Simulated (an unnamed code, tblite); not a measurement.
Forces on Cu(NCMe)(SMe) (C3H6CuNS) at its r2SCAN-D4/def2-SVP geometry. Total charge 0; singlet.

The xTB rows come from tblite. HSE06 is defined as in plane-wave codes, on full-range PBE exchange.

GFN1-xTB (tblite), largest force 2.03 eV/Å:

```xyz
12
positions Å, forces eV/Å
Cu    1.072    0.166    0.268    0.513   -0.198    0.287
N    -0.350    0.868   -0.618   -1.563    0.825   -1.003
C    -1.264    1.317   -1.185    0.992   -0.493    0.621
C    -2.394    1.878   -1.893   -0.197    0.107   -0.132
H    -2.079    2.771   -2.453   -0.075   -0.261    0.169
H    -3.187    2.168   -1.185    0.250   -0.099   -0.188
H    -2.805    1.144   -2.603    0.138    0.197    0.221
S     2.779   -0.597    1.284   -0.209   -0.207    0.048
C     2.141   -2.175    1.978   -0.034   -0.338    0.186
H     1.310   -2.015    2.682    0.282   -0.032   -0.245
H     2.965   -2.652    2.531   -0.210    0.245   -0.212
H     1.813   -2.873    1.193    0.114    0.255    0.247
```

GFN2-xTB (tblite), largest force 1.14 eV/Å:

```
Cu -0.873 0.465 -0.564
N -0.571 0.261 -0.342
C 0.476 -0.227 0.291
C 0.245 -0.109 0.142
H -0.020 -0.295 0.208
H 0.308 -0.126 -0.157
H 0.195 0.174 0.258
S 0.033 -0.433 0.259
C -0.002 -0.536 0.311
H 0.295 0.145 -0.319
H -0.222 0.268 -0.229
H 0.138 0.412 0.141
```

HSE06-D4/def2-TZVP (unnamed code), largest force 2.55 eV/Å:

```
Cu 0.322 -0.098 0.165
N -2.008 0.973 -1.238
C 1.523 -0.757 0.953
C -0.189 0.110 -0.131
H -0.056 -0.247 0.164
H 0.255 -0.102 -0.162
H 0.149 0.174 0.217
S -0.154 -0.290 0.114
C 0.010 -0.152 0.095
H 0.255 -0.006 -0.224
H -0.215 0.150 -0.158
H 0.108 0.245 0.206
```

Wall time with 12 atoms in the input: unnamed code, 7 s on 4 threads, on Arm Neoverse V2. The hosts were shared, and the unnamed code was a development build.
